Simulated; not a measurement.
Results of a calculation; reference values are marked as such.
The magnesium ion Mg2+, configuration [He] 2s1.5 2p6 3s0.5 (fractional occupations, a model configuration).

Code: a radial shooting solver on a logarithmic mesh with Libxc functionals. Model: scalar-relativistic Kohn-Sham, PBE, spin-unpolarised, spherical densities, finite nucleus; Fermi nuclear charge, rms radius 3.057 fm.

Energy parts (eV):
total: -5384.883
kinetic: 5392.143
electron-nucleus: -12659.511
Hartree: 2306.040
exchange-correlation: -423.555

Orbitals (lengths in bohr, moments of r in powers of bohr):
| orbital | occ. | eigenvalue (eV) | <r^4> |
|---|---|---|---|
| 1s | 2 | -1290.927 | 0.001373 |
| 2s | 1.5 | -107.7233 | 0.5954 |
| 2p | 6 | -74.5552 | 0.7244 |
| 3s | 0.5 | -20.8296 | 69.61 |

The highest occupied level is 3s at -20.830 eV. The electron density at the nucleus is 1146 e/bohr^3 (large components only). Summed over all electrons, <r^2> = 7.587 bohr^2, which gives a Langevin (diamagnetic) susceptibility term of -6.01 x 10^-6 cm^3/mol.

Cost: the run behind this took 0.07 s of wall time on one thread (processor not recorded).
